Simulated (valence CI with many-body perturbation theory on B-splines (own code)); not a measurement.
## Questions on Pa⁷⁸⁺

Method: relativistic CI+MBPT: three valence electrons over a frozen Dirac-Fock core [Ne], a basis of 9 s, 9 p, 8 d, 6 f, 3 g, 1 h functions for each j, with the one-electron correlation potential Σ1, the two-electron term Σ2, the three-electron term Σ3, Breit, model QED; selected CI, second order for the rest, scaled by the run's own slope (own B-spline code, finite nucleus).

No measured spectrum was set against this ion. As an estimate, large intervals hold to a few tenths of a per cent, small ones and those within an open d or f shell to about a per cent.

Levels are named by their leading jj configuration (3d3/2^4 stands for four electrons in 3d with j = 3/2), which in mixed levels can hold well under half, so a name can repeat and another be missing.

Rates and lifetimes use the calculated energies. Strong lines usually hold to 10 to 20 %, long lifetimes can be off by a factor of two.

What is the ground level?

(3s^2 3p1/2) J=1/2, composition 100 % 3s2.3p 2P°, g = 0.635.

What are the static dipole polarisabilities of the lowest levels?

(3s^2 3p1/2) J=1/2 0.000905 bohr³, of which the core gives 1.69e-05.

Among levels below 21318 × 10³ cm⁻¹, which E1 lines absorb most strongly from the ground level?

to (3s^2 3d3/2) J=3/2 at 0.9477 nm, f = 0.710; to (3s 3p1/2 3p3/2) J=1/2 at 0.9847 nm, f = 0.276; to (3s 3p1/2 3p3/2) J=3/2 at 0.9982 nm, f = 0.101.

Where does the other parity begin?

At (3s 3p1/2^2) J=1/2, 1921.8 × 10³ cm⁻¹.

How well does LS coupling describe the low levels?

Among the lowest 20 levels the leading LS term, summed over configurations, holds 59 % on average. For single configurations the figures are 56 % in LS and 93 % in jj coupling. Terms mix most in the J = 3/2 level at 12454 × 10³ cm⁻¹, where the leading one holds 35 %.

Timing: the run behind this took 13 s of wall time on one thread of Arm Neoverse V2. The host was shared with other jobs.
